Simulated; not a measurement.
One start relaxed at several levels (unnamed code in def2-TZVP; PBE unrestricted, r2SCAN unrestricted, B3LYP (VWN5) unrestricted, PBE0 unrestricted): Al(Me)2(OSiH3), multiplicity 1.

```xyz
14

Al     0.0688     0.5276     0.2696
C      1.6099     1.6533    -0.2586
H      2.5960     1.1733    -0.0543
H      1.6137     2.6206     0.2313
H      1.5999     1.8727    -1.3798
C     -1.1532     0.7765     1.8465
H     -1.8117    -0.1016     1.9951
H     -1.8024     1.6656     1.6657
H     -0.6371     0.9647     2.7680
O     -0.1800    -0.9070    -0.6288
Si    -0.4237    -2.2705    -1.4762
H     -1.6529    -2.8948    -0.9381
H      0.7233    -3.1686    -1.2151
H     -0.5504    -1.9118    -2.8252
```
Charge 0, spin multiplicity 1.

Bonds are judged by distance (1.2 times the sum of covalent radii, 1.32 for bridging hydrogen, 1.5 where pieces are held stiffly; atoms across a flat four-ring of two O, N, S or halogen bridges, and doubly bridged s-block atoms, are not joined).

```tsv
level	first stationary point	lowering from it (kcal/mol)	final structure	point group	Al–C bonds (Å)	Al–O bonds (Å)	O–Si bonds (Å)	lowest mode (cm⁻¹)	rough cost (core-s, shared machine)
PBE	very flat minimum (lowest mode 15 cm⁻¹; its symmetry is not resolved)	0.0	same bonds, trigonal planar	C1	1.958 to 1.960	1.713	1.637	15	400
r2SCAN	very flat minimum (lowest mode 13 cm⁻¹; its symmetry is not resolved)	0.0	same bonds, trigonal planar	C1	1.944 to 1.946	1.697	1.621	13	800
B3LYP (VWN5)	very flat minimum (lowest mode 13 cm⁻¹; its symmetry is not resolved)	0.0	same bonds, trigonal planar	C1	1.954	1.698	1.624	13	700
PBE0	not proven a minimum (small imaginary modes left: 13i cm⁻¹)	0.0	same bonds, trigonal planar	C1	(withheld)	(withheld)	(withheld)	13i	800
```

Estimate the withheld PBE0 entries.


- PBE0, Al–C bonds (Å): 1.947 to 1.948
- PBE0, Al–O bonds (Å): 1.694
- PBE0, O–Si bonds (Å): 1.618

No other multiplicity that converged ends lower. At the end point <S²> = 0.00.
